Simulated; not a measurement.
F$_{3}$OW, doublet, at a GFN2-xTB geometry (such geometries of metal compounds can be far from the true shape) (the multiplicity is a formal guess) (core potentials on W); HF/def2-SVP.

A correct input:

Here is a job for the program.
Input:
```yaml
crystal:
  periodic: [false, false, false]
  atoms:
    - {symbol: W, position_ang: [0.07932574, 0.06417349, 0.03898352]}
    - {symbol: O, position_ang: [1.20918955, 0.69106163, -1.03814659]}
    - {symbol: F, position_ang: [0.88348104, -1.49232423, 0.63907654]}
    - {symbol: F, position_ang: [-1.40682802, -1.04599083, -0.16772679]}
    - {symbol: F, position_ang: [-1.20372208, 1.39638939, 0.13091607]}
basis:
  gaussian:
    orbitals: def2-SVP
hamiltonian:
  xc: hf
magnetization: {spin_polarized: true, initial_magnetization: 1}
```

It converges to -439.38034 Eh.

Edit:
Input:
```diff
   gaussian:
-    orbitals: def2-SVP
+  orbitals: def2-SVP
 hamiltonian:
```

**Question.** Predict the outcome of the edited job.

**Answer.** The block under gaussian lost its indent. The program stops before any SCF cycle: `Error: YAML parse error: error: line 10 column 11: 'gaussian:' is empty; name the basis at 'orbitals', or remove the key`.

Edit:
```diff
 magnetization: {spin_polarized: true, initial_magnetization: 1}
+scf:
+  occupations: {method: fixed}
```

**Question.** What happens when this is run?

**Answer.** A plane-wave key was typed in a Gaussian-basis run. The program stops before any SCF cycle: `Error: invalid value for 'basis.gaussian': such a run doesn't read scf.occupations; remove what it names`.

Edit:
```diff
 crystal:
-  periodic: [false, false, false]
+  periodic: [true, true, true]
   atoms:
```

**Question.** What does the program do after this edit?

**Answer.** periodic was left true beside a Gaussian basis. The program stops before any SCF cycle: `Error: YAML parse error: error: line 2 column 3: crystal: missing field 'lattice' (a structure is typed as 'lattice' and 'atoms', a molecule's as 'atoms' in Å alone, or read from a run's directory, 'checkpoint')`.

Edit:
```diff
   xc: hf
+total_charge: 1
 magnetization: {spin_polarized: true, initial_magnetization: 1}
```

**Question.** What does the program do after this edit?

**Answer.** The charge was typed as 1. The program stops before any SCF cycle: `Error: a molecule whose nuclei and cores have a total charge of 49 cannot have a net charge of 1 together with 1 unpaired electrons`.
